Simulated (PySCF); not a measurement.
H6AlN, singlet, geometry from GFN2-xTB (such geometries of metal compounds can be far from the true shape). Base run: WB97X/6-31G*, TDA run with PySCF.

Input for PySCF:
```python
from pyscf import gto, scf, dft, tdscf

mol = gto.M(
    atom='''
Al   -0.643903   -0.123823    0.469415
H     0.102186   -0.785350    1.682423
H    -1.098604    1.373046    0.604630
H    -1.442975   -1.056794   -0.508696
N     0.994967    0.191333   -0.725347
H     0.721601    0.631435   -1.601314
H     1.456499   -0.689530   -0.941692
H     1.667259    0.797562   -0.260322
''',
    basis='6-31g*',
    charge=0,
    spin=0,
    verbose=4,
)

mf = dft.RKS(mol)
mf.xc = 'wb97x'
mf.kernel()
td = mf.TDA()
td.nstates = 5
td.kernel()
td.analyze()
```

Variants of this job, named by their change:

```tsv
change	first excitation (eV)	oscillator strength of the first	second (eV)	core-seconds (rough)
base	6.95	0.010	6.95	20
functional = m062x	6.46	0.009	6.46	40
states = triplets	(withheld)	-	(withheld)	30
nstates = 10	6.95	0.010	6.95	20
functional = lc_wpbe	(withheld)	(withheld)	(withheld)	50
functional = camb3lyp	(withheld)	(withheld)	(withheld)	30
nstates = 15	6.95	0.010	6.95	50
conv_tol = 1e-3	6.95	0.010	6.95	20
response = full linear response	6.94	0.009	6.94	60
guess vectors = 13 for 5 states	6.95	0.010	6.95	30
functional = pbe	5.49	0.004	5.49	10
```

Problem. Complete the blanks.

Solution. 
- states = triplets, first excitation (eV): 6.68
- states = triplets, second (eV): 6.68
- functional = lc_wpbe, first excitation (eV): 7.15
- functional = lc_wpbe, oscillator strength of the first: 0.011
- functional = lc_wpbe, second (eV): 7.15
- functional = camb3lyp, first excitation (eV): 6.56
- functional = camb3lyp, oscillator strength of the first: 0.008
- functional = camb3lyp, second (eV): 6.56

An iterative solver can miss low states, so a row lists the states that it found.
